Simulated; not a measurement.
Gas-phase electronic energies from the program, PBE0-D4/def2-TZVP geometries. CCSD(T)/CBS adds triple-zeta CCSD(T) − MP2 to the extrapolated MP2 energy (def2 sets, frozen cores). def2 core potentials past Kr. For In, Nb outer-core shells are correlated without core-valence functions, which leaves a few kJ/mol of doubt a bond.

Reaction (redistribution): `C#[C][In]([F])[Cl]` + `[CH3][Nb]([F])(=[S])[Cl]` → `C#[C][In]([Cl])[Cl]` + `[CH3][Nb]([F])([F])=[S]`

| level | ΔE (kJ/mol) |
| --- | --- |
| HF/def2-TZVPP | -76.2 |
| MP2/def2-QZVPP | -48.2 |

(1) What does CCSD(T)/CBS give? (Estimate.)

Largest T1 diagnostic among the species: 0.023, so the coupled-cluster value is less sure than usual.

Results:

(1) The calculation gave: -58.2 kJ/mol. The listed levels differ from it by -18.0, 10.0 kJ/mol.

At CCSD(T), def2-SVP lies −9.7 kJ/mol from the extrapolated value and def2-TZVPP −3.4 kJ/mol. From PBE to PBE0 (25 % exact exchange), in def2-TZVPP and without D4, ΔE moves by −3.1 kJ/mol.

CCSD(T)/CBS has its own doubt, a few kJ/mol and more with outer-core shells, so smaller differences from it don't rank the levels.

Wall times of runs on species here (6 to 8 atoms): PBE0-D4/def2-TZVPP single point (4 runs), 2.4 to 4 s each; CCSD(T)/def2-TZVPP single point (4 runs), 92 s to 4.5 min each. They ran on 4 threads of Arm Neoverse V1 or Arm Neoverse V2 (where recorded). Some hosts were shared, so the times are rough. The program was a development build.
